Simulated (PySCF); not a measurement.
This script is equivalent to a calculation on Po²⁺ (polonium, charge +2).

```python
from pyscf import gto, scf, dft, mp, cc
import basis_set_exchange as bse
mol = gto.M(atom="Po 0 0 0", charge=2, spin=2, symmetry="D2h",
            basis=gto.basis.parse(bse.get_basis("aug-cc-pwCVTZ-DK3", elements=["Po"], fmt="nwchem", augment_diffuse=1)),
            nucmod="G")
mf = dft.UKS(mol, xc="R2SCAN").sfx2c1e()
mf.irrep_nelec = {'Ag': (12, 12), 'B1g': (3, 3), 'B2g': (3, 3), 'B3g': (3, 3), 'Au': (1, 1), 'B1u': (7, 6), 'B2u': (7, 6), 'B3u': (6, 6)}
mf.kernel()
```

**Question.** What total energy does it give?

**Answer.** -22194.66 hartree (calculated).

**Question.** Which occupied shell lies highest, and where?

**Answer.** 6p α, at -22.259 eV.

**Question.** What is ⟨S²⟩, and what would a pure spin state give?

**Answer.** 2.003, against 2.00.

Spin-orbit coupling is strong in this species (close to jj coupling), so the high-spin LS determinant is a model state, not a physical level.
